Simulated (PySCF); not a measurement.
The PySCF input:
```python
from pyscf import gto, scf, dft

mol = gto.M(
    atom='''
F     0.000000    0.000000    0.000000
''',
    basis='def2-sv(p)',
    charge=0,
    spin=1,
    verbose=4,
)

mf = dft.UKS(mol)
mf.xc = 'pbe0'
mf.kernel()
mf.analyze()
```

### Question
What is the computed total energy (PBE0/def2-SV(P) (PySCF))?

### Answer
-99.549058 Ha

### Question
What number of basis functions does PBE0/def2-SV(P) give?

### Answer
14

### Question
What is the computed HOMO energy (PBE0/def2-SV(P))?

### Answer
-11.91 eV

These values belong to the state on which the SCF converged, which isn't shown to be the lowest.
